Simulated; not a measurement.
All-electron atom: the xenon ion Xe4+ in [Kr] 4d10 5s2 5p1 4f1 (not the ground configuration). Calculated with a radial shooting solver on a logarithmic mesh with Libxc functionals: scalar-relativistic Kohn-Sham, LDA (Slater exchange, Perdew-Wang correlation), spin-polarised, spherical densities, finite nucleus; open shells are filled with parallel spins first (spin-orbit coupling, left out, can overturn this in heavy ions); Fermi nuclear charge, rms radius 4.7859 fm.

Unscreened Slater integrals over Kohn-Sham orbitals (cm^-1). They are taken over the spin-up orbitals. Empty in this configuration: 5d.

| integral | value |
|---|---|
| F0(4f,4f) | 119130 |
| F2(4f,4f) | 53112 |
| F4(4f,4f) | 32661 |
| F6(4f,4f) | 23316 |
| F0(4f,5p) | 106820 |
| F2(4f,5p) | 48390 |
| G2(4f,5p) | 37399 |
| G4(4f,5p) | 26741 |
| F0(4f,5s) | 115200 |
| G3(4f,5s) | 35182 |
| F0(4f,4d) | 152520 |
| F2(4f,4d) | 62267 |
| F4(4f,4d) | 37400 |
| G1(4f,4d) | 70478 |
| G3(4f,4d) | 42329 |
| G5(4f,4d) | 29410 |
| F0(4f,5d) | 89352 |
| F2(4f,5d) | 36054 |
| F4(4f,5d) | 21563 |
| G1(4f,5d) | 30294 |
| G3(4f,5d) | 21728 |
| G5(4f,5d) | 16000 |
| F0(5p,5p) | 101300 |
| F2(5p,5p) | 55334 |
| F0(5p,5s) | 107230 |
| G1(5p,5s) | 72425 |
| F0(5p,4d) | 125110 |
| F2(5p,4d) | 37451 |
| G1(5p,4d) | 11825 |
| G3(5p,4d) | 11228 |
| F0(5p,5d) | 86804 |
| F2(5p,5d) | 43938 |
| G1(5p,5d) | 51125 |
| G3(5p,5d) | 32280 |
| F0(5s,5s) | 114820 |
| F0(5s,4d) | 139130 |
| G2(5s,4d) | 17574 |
| F0(5s,5d) | 89947 |
| G2(5s,5d) | 32942 |
| F0(4d,4d) | 226070 |
| F2(4d,4d) | 114530 |
| F4(4d,4d) | 76117 |
| F0(4d,5d) | 99677 |
| F2(4d,5d) | 22625 |
| F4(4d,5d) | 10094 |
| G0(4d,5d) | 5696.6 |
| G2(4d,5d) | 6825.4 |
| G4(4d,5d) | 5583.6 |
| F0(5d,5d) | 78024 |
| F2(5d,5d) | 42192 |
| F4(5d,5d) | 28680 |

Derived for the open shells (J is the average intra-shell exchange parameter used in DFT+U). 5p: J = F2/5 = 11070 cm^-1. 4f: F4/F2 = 0.615, F6/F2 = 0.439, J = (286 F2 + 195 F4 + 250 F6)/6435 = 4256 cm^-1.

The calculation behind this took 0.34 s on one thread (processor not recorded).
